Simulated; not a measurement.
H4F4Ga2N2, singlet, at a GFN2-xTB geometry (such geometries of metal compounds can be far from the true shape). Base run: HF/6-31G**.

The program was given this input:
Input:
```yaml
crystal:
  periodic: [false, false, false]
  atoms:
    - {symbol: Ga, position_ang: [1.37827249, -0.04472846, -0.00935984]}
    - {symbol: Ga, position_ang: [-1.37827249, 0.04472846, 0.00935984]}
    - {symbol: N, position_ang: [0.04647022, 1.43608524, -0.01979236]}
    - {symbol: H, position_ang: [0.06017003, 2.03189541, -0.84967820]}
    - {symbol: H, position_ang: [0.07205032, 2.05415564, 0.79336359]}
    - {symbol: F, position_ang: [2.25330853, -0.05244563, 1.48518667]}
    - {symbol: F, position_ang: [2.23161052, -0.09310143, -1.51564374]}
    - {symbol: N, position_ang: [-0.04647022, -1.43608524, 0.01979236]}
    - {symbol: H, position_ang: [-0.07205032, -2.05415564, -0.79336359]}
    - {symbol: H, position_ang: [-0.06017003, -2.03189541, 0.84967820]}
    - {symbol: F, position_ang: [-2.23161052, 0.09310143, 1.51564374]}
    - {symbol: F, position_ang: [-2.25330853, 0.05244563, -1.48518667]}
basis:
  gaussian:
    orbitals: 6-31G__.json
hamiltonian:
  xc: hf
```
The basis file holds 6-31G** in the JSON format of the Basis Set Exchange.

Each row names what was changed in the base input (with any setting that the change needs).

```csv
change,E (Eh),core-seconds (rough)
base,-4355.23573,8
functional = b3lyp5,-4360.37632,20
functional = pbe0,-4359.73172,20
functional = r2scan,-4360.49491,20
functional = BHLYP,-4360.47955,10
functional = revpbe,-4360.26834,9
functional = b3lyp; dispersion = d3bj,-4360.84632,20
functional = SVWN5,-4351.29323,6
functional = b3lyp; dispersion = d4,-4360.84869,20
functional = hse06,-4359.70990,20
functional = pbe,-4359.64159,9
functional = lc_wpbe,-4359.96873,20
functional = wB97X-V,-4360.22540,40
```

Absolute energies of different levels of theory aren't comparable as measures of quality.
